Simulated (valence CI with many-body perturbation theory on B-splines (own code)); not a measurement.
# Which ion has this spectrum?

A relativistic CI+MBPT calculation for an atom or ion with 6 electrons gives these levels (eV):

| J | Parity | E | g |
| --- | --- | --- | --- |
| 0 | even | 0 |  |
| 1 | even | 6401 | 1.44 |
| 2 | even | 6415 | 1.09 |
| 2 | odd | 6917 | 1.43 |
| 1 | odd | 7056 | 1.10 |
| 2 | even | 12892 | 1.26 |
| 0 | even | 12993 |  |
| 2 | odd | 13289 | 1.52 |
| 3 | odd | 13332 | 1.25 |
| 0 | odd | 13454 |  |
| 1 | odd | 13488 | 1.28 |
| 2 | odd | 13489 | 1.01 |
| 1 | odd | 13497 | 1.23 |
| 2 | even | 14035 | 1.27 |

The energies are calculated, and their last digits are not significant.

Which is it?
A. Fm94+
B. Md95+
C. Cf92+
D. Rf98+

B. Md95+, ground level (2s^2 2p1/2^2) J=0.

Run time: the run behind this needed 4.1 min (wall time) on one thread of Intel Xeon Platinum 8259CL (Skylake/Cascade Lake). The host was shared, so the time is rough.
